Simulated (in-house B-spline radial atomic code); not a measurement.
The outermost shell (largest non-relativistic mean radius) with and without relativity; Dirac values are averaged over j. Computed with a radial B-spline atomic code at the basis-set limit: non-relativistic Hartree-Fock and Dirac-Hartree-Fock, averages of the configuration (point nuclei without relativity, finite nuclei with it).

```
 ion           configuration  outermost shell  radius non-relativistic (bohr)  radius Dirac (bohr)  radius change (%)  level non-relativistic (eV)  level Dirac (eV)  spin-orbit splitting (eV)
 K5+            [Ne] 3s2 3p2               3p                          1.2038               1.2024           -0.12039                      -97.730           -97.785                    0.38303
Rb5+       [Ar] 3d10 4s2 4p2               4p                          1.4882               1.4799           -0.56058                      -81.685           -81.995                      1.243
Cs5+       [Kr] 4d10 5s2 5p2               5p                          1.8399               1.8167            -1.2582                      -67.687           -68.315                     2.2941
Fr5+  [Xe] 4f14 5d10 6s2 6p2               6p                          2.0351               1.9606            -3.6604                      -61.873           -63.783                     6.4688
```

Time and hardware: 8 timed runs behind this took 0.03 to 1.7 s of wall time each (median 0.48 s), on one thread (processor not recorded).
